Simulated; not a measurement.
The numbers below are computed, except where a source is named.
All-electron atom: Np1.5+ in [Rn] 5f4 7s1.5 (fractional occupations, a model configuration).

Level of theory: scalar-relativistic Kohn-Sham, LDA (Slater exchange, Perdew-Wang correlation), spin-unpolarised, spherical densities, finite nucleus; Fermi nuclear charge, rms radius 5.7436 fm (a radial shooting solver on a logarithmic mesh with Libxc functionals).

Energy parts (eV):
total: -781883.34
kinetic: 922126.06
electron-nucleus: -1980931.25
Hartree: 289616.31
exchange-correlation: -12694.46

Orbitals (lengths in bohr, moments of r in powers of bohr; <r^-3> diverges for s and p1/2; r(max) is where P^2 peaks; r(90%) holds 90 % of the orbital's charge):
| orbital | occ. | eigenvalue (eV) | r(90%) | r(max) | <r^-3> |
|---|---|---|---|---|---|
| 1s | 2 | -118948.5 | 0.0249 | 0.007980 | - |
| 2s | 2 | -22347.05 | 0.0882 | 0.04755 | - |
| 2p | 6 | -18520.00 | 0.0862 | 0.04072 | 49690 |
| 3s | 2 | -5671.873 | 0.214 | 0.1347 | - |
| 3p | 6 | -4611.797 | 0.224 | 0.1376 | 12100 |
| 3d | 10 | -3702.448 | 0.211 | 0.1125 | 1333 |
| 4s | 2 | -1463.058 | 0.450 | 0.2996 | - |
| 4p | 6 | -1116.640 | 0.490 | 0.3206 | 3202 |
| 4d | 10 | -771.9981 | 0.521 | 0.3236 | 322.1 |
| 4f | 14 | -408.3617 | 0.538 | 0.2801 | 72.30 |
| 5s | 2 | -336.6969 | 0.921 | 0.6203 | - |
| 5p | 6 | -228.5163 | 1.05 | 0.6897 | 772.2 |
| 5d | 10 | -115.8869 | 1.25 | 0.7789 | 63.42 |
| 5f | 4 | -15.5341 | 2.22 | 1.019 | 6.320 |
| 6s | 2 | -61.2976 | 2.03 | 1.315 | - |
| 6p | 6 | -35.2037 | 2.54 | 1.572 | 125.9 |
| 7s | 1.5 | -13.2410 | 4.97 | 3.156 | - |

The highest occupied level is 7s at -13.241 eV. The electron density at the nucleus is 7.433e+06 e/bohr^3 (large components only). The density falls to 0.001 e/bohr^3 at r = 4.65 bohr. Summed over all electrons, <r^2> = 73.15 bohr^2, which gives a Langevin (diamagnetic) susceptibility term of -57.9 x 10^-6 cm^3/mol.

The run behind this took 0.14 s (wall time) on one thread (processor not recorded).
